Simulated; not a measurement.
Values are calculated unless marked as measured or tabulated.
Species: Cf II. Configuration: [Rn] 5f9 7s2 (not the ground configuration).

Code: a radial shooting solver on a logarithmic mesh with Libxc functionals. Model: scalar-relativistic Kohn-Sham, PBE, spin-polarised, spherical densities, point nucleus; open shells are filled with parallel spins first (spin-orbit coupling, left out, can overturn this in heavy ions).

Energy parts (Ry):
| part | energy |
|---|---|
| total | -65891.0320 |
| kinetic | 80038.7486 |
| electron-nucleus | -169070.6048 |
| Hartree | 24200.6397 |
| exchange-correlation | -1059.8156 |

Orbitals (lengths in bohr, moments of r in powers of bohr; <r^-3> diverges for s and p1/2; r(max) is where P^2 peaks; r(90%) holds 90 % of the orbital's charge):
orbital  occ.  eigenvalue (Ry)  r(90%)  <r^-3>    r(max)      <r>
1s up       1        -9984.718  0.0231       -  0.007183  0.01236
1s down     1        -9984.718  0.0231       -  0.007183  0.01236
2s up       1        -1914.206  0.0814       -   0.04361  0.05189
2s down     1        -1914.204  0.0814       -   0.04361  0.05189
2p up       3        -1549.273  0.0809   62540   0.03807  0.04936
2p down     3        -1549.272  0.0809   62540   0.03807  0.04936
3s up       1        -493.6053   0.197       -    0.1240   0.1341
3s down     1        -493.5564   0.197       -    0.1240   0.1341
3p up       3        -393.9108   0.210   15560    0.1286   0.1401
3p down     3        -393.8588   0.210   15560    0.1286   0.1400
3d up       5        -316.4466   0.198    1622    0.1055   0.1278
3d down     5        -316.4056   0.198    1622    0.1055   0.1278
4s up       1        -130.9794   0.412       -    0.2754   0.2886
4s down     1        -130.9482   0.412       -    0.2754   0.2886
4p up       3        -98.53992   0.453    4231    0.2978   0.3140
4p down     3        -98.51443   0.453    4230    0.2978   0.3140
4d up       5        -69.04913   0.479   407.2    0.3003   0.3247
4d down     5        -69.02053   0.479   407.1    0.3003   0.3247
4f up       7        -38.85501   0.485   93.37    0.2577   0.3156
4f down     7        -38.80855   0.485   93.35    0.2577   0.3156
5s up       1        -30.62253   0.830       -    0.5632   0.5891
5s down     1        -30.47341   0.828       -    0.5625   0.5880
5p up       3        -20.32622   0.947    1070    0.6300   0.6673
5p down     3        -20.13384   0.945    1077    0.6290   0.6659
5d up       5        -10.35113    1.12   86.09    0.7040   0.7723
5d down     5        -10.12530    1.12   86.76    0.7024   0.7709
5f up       7         -1.28469    1.79   10.30    0.8651    1.127
5f down     2         -1.06676    1.86   10.06    0.8644    1.155
6s up       1         -5.09075    1.82       -     1.179    1.284
6s down     1         -4.89033    1.84       -     1.182    1.294
6p up       3         -2.62934    2.32   171.3     1.423    1.606
6p down     3         -2.48898    2.36   163.3     1.435    1.631
7s up       1         -0.80330    4.84       -     2.953    3.355
7s down     1         -0.78023    4.93       -     3.010    3.417

The highest occupied level is 7s down at -10.616 eV. Spin moment in Bohr magnetons: 5. Summed over all electrons, <r^2> = 75.81 bohr^2, which gives a Langevin (diamagnetic) susceptibility term of -60 x 10^-6 cm^3/mol.

Time and hardware: the run behind this took 0.51 s (wall time) on one thread (processor not recorded).
